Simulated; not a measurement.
Start from `C[SiH](Cl)[SeH]` and change one atom or group to get `Cl[SiH2][SeH]`.

PBE0-D4/def2-TZVP geometries, multiplicity 1. Each molecule was computed in one conformer, which needn't be the lowest.

Scalar relativity is left out up to krypton. Spin–orbit coupling is left out; it splits and shifts lone-pair levels of the heavy atoms by tenths of an eV.

```csv
property,`C[SiH](Cl)[SeH]`
zero-point energy (PBE0-D4/def2-TZVP) / kJ/mol,146.5
HOMO energy (PBE/def2-TZVPP) / eV,-6.10
HOMO energy (B3LYP/def2-TZVPP) / eV,-7.00
size of the dipole moment (PBE/def2-TZVPP) / D,1.83
HOMO–LUMO gap (ωB97M-V/def2-TZVPP) / eV,11.21
HOMO–LUMO gap (PBE/def2-TZVPP) / eV,5.11
```

(1) Give the same properties after the change, and the shifts. (An estimate is asked.)

## Answers

(1) The program gave:
```tsv
property	`Cl[SiH2][SeH]`	shift
zero-point energy (PBE0-D4/def2-TZVP) / kJ/mol	70.4	-76.1
HOMO energy (PBE/def2-TZVPP) / eV	-6.17	-0.07
HOMO energy (B3LYP/def2-TZVPP) / eV	-7.09	-0.09
size of the dipole moment (PBE/def2-TZVPP) / D	1.48	-0.35
HOMO–LUMO gap (ωB97M-V/def2-TZVPP) / eV	10.99	-0.22
HOMO–LUMO gap (PBE/def2-TZVPP) / eV	4.93	-0.18
```

With PBE0 the HOMO falls by 0.09 eV and the LUMO falls by 0.28 eV, so the gap narrows by about 0.19 eV. PBE moves the HOMO by -0.07 eV and ωB97M-V by -0.08 eV. The zero-point energy changes by -76.1 kJ/mol with -9 modes. Dipoles are sizes alone; their direction can turn.

Positive LUMOs are unbound, so they and the gaps depend on the basis.

B3LYP here is the variant with VWN-RPA as its local correlation; programs differ in this.

Wall times of runs on species here (6 to 9 atoms): PBE0-D4/def2-TZVPP single point (2 runs), 2.1 to 2.4 s each; B97M-V/def2-TZVPP single point (2 runs), 3.4 to 5.5 s each; wB97M-V/def2-TZVPP single point (2 runs), 6.5 to 11 s each; PBE0-D4/def2-TZVP relaxation (2 runs), 13 to 17 s each; PBE0-D4/def2-TZVP vibrational analysis (2 runs), 80 to 85 s each. They ran on 2 to 4 threads of Intel Xeon Platinum 8581C (where recorded). Some hosts were shared with other jobs. The program was a development build.
